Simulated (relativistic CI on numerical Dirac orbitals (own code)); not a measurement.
Slater and spin-orbit integrals, No LXVIII

Method of calculation: Dirac-Coulomb-Breit CI, separate exchange-only KLI orbitals for each configuration, model QED, unscaled Slater integrals (own radial code, finite nucleus).

Slater integrals F^k, G^k are unscaled and averaged over j, outside the closed core [Ar] 3d10; ζ comes from projecting the Hamiltonian with its Breit term on Σ l·s of the shell.

- 4s2 4p5: ζ(4p) = 2.9145e+06 cm⁻¹; <r>(4p) = 0.2601, <r^2>(4p) = 0.07711 (bohr units).
- 4s2 4p4 4d: F^2(4p,4p) = 382600, ζ(4p) = 2.9169e+06, F^2(4p,4d) = 378950, G^1(4p,4d) = 462370, G^3(4p,4d) = 297140, ζ(4d) = 336870 cm⁻¹; <r>(4p) = 0.2601, <r^2>(4p) = 0.07711, <r>(4d) = 0.2597, <r^2>(4d) = 0.07736 (bohr units).
- 4s2 4p4 4f: F^2(4p,4p) = 382450, ζ(4p) = 2.9115e+06, F^2(4p,4f) = 389950, G^2(4p,4f) = 287280, G^4(4p,4f) = 216230, ζ(4f) = 74251 cm⁻¹; <r>(4p) = 0.2602, <r^2>(4p) = 0.07719, <r>(4f) = 0.236, <r^2>(4f) = 0.06257 (bohr units).

Averages of the first 10 configurations, taken without configuration mixing, which lowers the lowest level and can move excited configurations by several eV; other configurations of the list can lie among them:

| Configuration | Parity | States | Average energy above the lowest level (eV) |
| --- | --- | --- | --- |
| 4s2 4p5 | odd | 6 | 182.0 |
| 4s2 4p4 4d | even | 150 | 691.4 |
| 4s 4p6 | even | 2 | 749.4 |
| 4s2 4p4 4f | odd | 210 | 1052.3 |
| 4s 4p5 4d | odd | 120 | 1251.4 |
| 4s 4p5 4f | even | 168 | 1612.5 |
| 4s2 4p3 4d 4f | even | 2800 | 1562.9 |
| 4s 4p4 4d2 | even | 1350 | 1758.4 |
| 4p6 4d | even | 10 | 1828.7 |
| 4p6 4f | odd | 14 | 2190.0 |

Cost: the run behind this needed 1.7 s (wall time) on one thread of Arm Neoverse V1. The host was shared with other jobs, which can slow a run.
